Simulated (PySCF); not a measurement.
Several species in one continuum solvent.

Computed with PySCF at PBE0/pcSseg-1, non-relativistic, each on one gas-phase PBE0-D3(BJ)/def2-SVP geometry that isn't relaxed in the solvent. The solvent is an IEF-PCM continuum (cavity from Bondi-type radii × 1.2). The model holds no explicit solvent molecules, cavitation or dispersion. Spin–orbit coupling is left out although an atom past zinc is present.

Question: Order them by E(solvent) − E(gas) in acetone (ε = 20.49), most negative first (kcal/mol).
A. `[NH2:1][CH2:2][SiH:3]1[CH2:4][SiH2:5][CH2:6]1` with H–N1–C2–Si3 170° and -72°, N1–C2–Si3–C4 -54°, C2–Si3–C4–Si5 105°, Si3–C4–Si5–C6 8°, C4–Si5–C6–Si3 -8°, C2–Si3–C6–Si5 -104°
B. `[CH3:1][C:2]([CH3:3])([B:4]([NH2:5])[NH2:6])[C:7]([F:8])([F:9])[F:10]` with C1–C2–B4–N5 -112°
C. dibromodichloromethane, `ClC(Cl)(Br)Br`

Answer: B (-5.9), A (-3.7), C (-1.3).

```
              SMILES  charge  ΔE (kcal/mol)  polarisation term (kcal/mol)  HOMO shift (eV)  dipole gas (D)  dipole solvent (D)  atoms
CC(C)(B(N)N)C(F)(F)F       0           -5.9                          -6.5            +0.14            3.06                3.65     20
   NC[SiH]1C[SiH2]C1       0           -3.7                          -4.2            +0.09            1.83                2.33     17
       ClC(Cl)(Br)Br       0           -1.3                          -1.3            +0.01            0.20                0.26      5
```

The polarisation term is half the interaction of the solute with the induced surface charges.

Timing: 6 timed runs behind this (PBE0/pcSseg-1 NMR shielding; inputs of 5 to 20 atoms) took 23 to 70 s of wall time each (median 36 s), on one thread of Arm Neoverse N1 (where recorded). Some hosts were shared with other jobs, which can slow a run.
